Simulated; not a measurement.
C$_{3}$H$_{7}$O (SMILES CC(C)=[OH+]), charge +1, singlet, at a GFN2-xTB geometry. Base run: SVWN5/pcseg-1 run with an electronic-structure code.

Input for the program:
Input:
```yaml
crystal:
  periodic: [false, false, false]
  atoms:
    - {symbol: O, position_ang: [-0.12196456, -0.11943116, 1.32799784]}
    - {symbol: C, position_ang: [-0.00798184, -0.01099008, 0.06880575]}
    - {symbol: C, position_ang: [0.07373480, 1.28361169, -0.60229975]}
    - {symbol: C, position_ang: [0.04849087, -1.25339967, -0.69585394]}
    - {symbol: H, position_ang: [-0.32280816, 2.10426178, -0.00494255]}
    - {symbol: H, position_ang: [0.33273813, -2.09663446, -0.06823236]}
    - {symbol: H, position_ang: [-0.40234208, 1.26246429, -1.58195675]}
    - {symbol: H, position_ang: [1.13051027, 1.50223461, -0.79778580]}
    - {symbol: H, position_ang: [0.69259699, -1.16845430, -1.56935464]}
    - {symbol: H, position_ang: [-0.95587967, -1.46687807, -1.07995797]}
    - {symbol: H, position_ang: [-0.18456204, 0.70312382, 1.85433503]}
basis:
  gaussian:
    orbitals: pcseg-1.json
hamiltonian:
  xc: {name: SVWN5}
total_charge: 1
```
The basis file holds pcseg-1 in the JSON format of the Basis Set Exchange.

The base run was repeated with changes; each row names its change, and settings that it needs were set with it.

| change | ΔE vs base (kcal/mol) |
|---|---|
| base | 0.000 |
| point_charge = charge:0.5 position_ang:-2.6559, -4.1931, 1.1789 | 30.17 |
| lower_state_search = full | 0.000 |
| nuclear_model = gaussian | 0.014 |
| point_charge = charge:-1.0 position_ang:0.1692, 3.7469, -4.0183 | -64.8 |
| lower_state_search = off | 0.000 |
| final_grid = 4, 8, 17 | -0.113 |
| final_grid = 10, 20, 41 | 0.000 |
| forces = on | 0.000 |
| fitting.mean_field = cc-pVTZ-JKFIT | -0.046 |
| final_grid = 14, 28, 59 | 0.000 |
